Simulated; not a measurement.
Someone proposes this structure and relaxes it. B2Si3, start arrangement: planar ring, atoms in the order Si-B-Si-B-Si.

```xyz
5

Si     1.7702     0.0000     0.0000
B      0.5470     1.6836     0.0000
Si    -1.4321     1.0405     0.0000
B     -1.4321    -1.0405     0.0000
Si     0.5470    -1.6836     0.0000
```
Charge 0, spin multiplicity 1.

The numbers are results of PBE0-D3(BJ)/def2-TZVP, restricted, not measurements.

After 17 energy evaluations the energy has fallen by 138.0 kcal/mol and the atoms rearrange to a network that is planar, 7 bonds (1 B with 3 neighbours, 1 B with 4 neighbours, 2 Si with 2 neighbours, 1 Si with 3 neighbours). Against the start: Newly counted as bonds: Si1–B4 (3.37 → 2.07 Å), B2–B4 (3.37 → 1.63 Å). The end point (Cs): minimum.

Final geometry:
```xyz
5

Si     1.6494     0.0431     0.0000
B      0.1233     1.2029     0.0000
Si    -1.7764     1.1932     0.0000
B     -0.3794    -0.3488     0.0000
Si     0.3831    -2.0904     0.0000
```

Another start of this set ends 0.24 kcal/mol lower at this level (three-dimensional, 8 bonds (1 B with 3 neighbours, 1 B with 4 neighbours, 3 Si with 3 neighbours); Cs). The multiplicity was held at 1; other spin states were not compared, and one may lie lower. Bonds are judged by distance (1.2 times the sum of covalent radii, 1.32 for bridging hydrogen, 1.5 where pieces are held stiffly; atoms across a flat four-ring of two O, N, S or halogen bridges, and doubly bridged s-block atoms, are not joined).
